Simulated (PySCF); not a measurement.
# Quadrupolar nuclei of Fe(CO)5 in NMR

Species: Fe(CO)5, C₅FeO₅ (singlet state).
Structure used (PBE0-D3(BJ)/def2-SVP), in Å, numbered top down from 1:
```
atom  x, y, z in Å
Fe1   -0.004   -0.001    0.000
C2    -0.002   -0.013    1.797
O3    -0.001   -0.020    2.937
C4    -0.008    0.010   -1.798
O5    -0.011    0.016   -2.937
C6     1.784    0.016   -0.004
O7     2.927    0.027   -0.006
C8    -0.902    1.547    0.013
O9    -1.471    2.538    0.022
C10   -0.878   -1.561   -0.010
O11   -1.434   -2.560   -0.016
```

Computed at PBE0/pcSseg-1 (pcSseg-2 on Fe) (PySCF, non-relativistic):

```
atom         environment  nucleus  spin I    Q (b)  CQ = χzz (MHz)      η
  O3  oxygen bonded to C      17O     5/2  -0.0256           1.381  0.026
  O7  oxygen bonded to C      17O     5/2  -0.0256          -1.820  0.555
```

Question: Which field gradients stand behind these couplings (CQ in MHz = 234.96 × Q in b × Vzz in au)?

Answer: The tensor is traceless, so η fixes the two smaller values:

```json
{"atom": "O3", "Vxx (au)": "0.112", "Vyy (au)": "0.118", "Vzz (au)": "-0.230", "Vzz (10²¹ V/m²)": "-2.23"}
{"atom": "O7", "Vxx (au)": "-0.067", "Vyy (au)": "-0.235", "Vzz (au)": "0.303", "Vzz (10²¹ V/m²)": "2.94"}
```

Question: Give the quadrupolar product PQ = |CQ|√(1 + η²/3), the quadrupolar frequency νQ = 3|CQ|/[2I(2I − 1)] and the Larmor frequency ν0 = |g| × 7.62259 MHz/T × B at 9.4 T, with g(17O) = −0.75752.

Answer: 
| atom | PQ (MHz) | νQ (MHz) | ν0 (MHz) | νQ/ν0 |
| --- | --- | --- | --- | --- |
| O3 | 1.381 | 0.207 | 54.28 | 0.004 |
| O7 | 1.911 | 0.273 | 54.28 | 0.005 |

For O3: PQ = 1.381 × 1.0001, νQ = 1.381 × 0.1500, ν0 = 5.7742 MHz/T × 9.4 T.

Question: For half-integer spins with νQ below a tenth of ν0, find the second-order shift of the centre of gravity of the central transition at 9.4, 14.1 and 18.8 T.

Answer: From −(3/40)(PQ/ν0)²[I(I + 1) − 3/4]/[I(2I − 1)]², which goes as 1/B² (ppm):

```csv
site,9.4 T,14.1 T,18.8 T
17O at O3,-3.89,-1.73,-0.972
17O at O7,-7.44,-3.31,-1.86
```

Question: In the extreme-narrowing limit, with isotropic tumbling and one correlation time, the quadrupolar linewidth goes as PQ². What relative widths follow for the 17O sites?

Answer: O7 1, O3 0.52, with O7 as 1.

Question: Quadrupolar 1/T1 and linewidth for τc = 10 ps (extreme narrowing, isotropic tumbling)?

Answer: 1/T1 = 1/T2 = (3π²/10)(2I + 3)/[I²(2I − 1)] × PQ² × τc; the width is 1/(πT2).

```json
{"site": "17O at O3", "spin factor (2I + 3)/[I²(2I − 1)]": "0.320", "1/T1 (s⁻¹)": "18.1", "T1 (ms)": "55.3", "linewidth (Hz)": "5.76"}
{"site": "17O at O7", "spin factor (2I + 3)/[I²(2I − 1)]": "0.320", "1/T1 (s⁻¹)": "34.6", "T1 (ms)": "28.9", "linewidth (Hz)": "11"}
```

Solvent, lattice and vibrations would change these gradients. Isolated species at its PBE0-D3(BJ)/def2-SVP geometry, gas phase. A larger basis could move these couplings by a tenth or more.
The closed-shell solution of the metal species wasn't tested for stability.

The PySCF run behind this (11 atoms in its input) needed 62 s of wall time on one thread (processor not recorded).
